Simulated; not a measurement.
Reactions of CH₆BNO₂ (`COB(N)O`).

Calculated with an electronic-structure code (gas phase, PBE0-D4/def2-TZVP geometries, no zero-point term in ΔE). CBS: MP2 limit from def2 TZ/QZ plus the TZ coupled-cluster correction, frozen cores. This one scheme is used for every species. Elements past krypton have def2 core potentials. For Te outer-core shells are correlated without core-valence functions, which leaves a few kJ/mol of doubt a bond. Each species was taken in one conformer, which may not be the lowest.

**Question.** Order these by ΔE at CCSD(T)/CBS, lowest first. (Best estimate.)
A. `COB(N)O` + H–F → `COB(N)F` + H₂O
B. `COB(N)O` + `BOCN` → `COB(N)N` + `BOCO`
C. `COB(N)O` + `C=N` → `C=NB(N)O` + CH₃OH
D. `COB(N)O` + H₂Te → `NB(O)[TeH]` + CH₃OH
E. `COB(N)O` + `O[Si](O)(O)[TeH]` → `NB(O)[TeH]` + `CO[Si](O)(O)O`
F. `COB(N)O` + H–F → `CF` + `NB(O)O`

**Answer.** A (-0.25 eV), F (+0.06 eV), E (+0.25 eV), B (+0.53 eV), C (+0.74 eV), D (+0.83 eV).

Largest T1 diagnostic: 0.013, for `BOCO`.

Wall-clock times of runs on species here: PBE0-D4/def2-TZVP vibrational analysis (14 runs), 0.8 s to 3.2 min each. They ran on 2 to 4 threads of various AMD EPYC, Arm Neoverse and Intel Xeon processors (where recorded). Some shared hosts; development build.
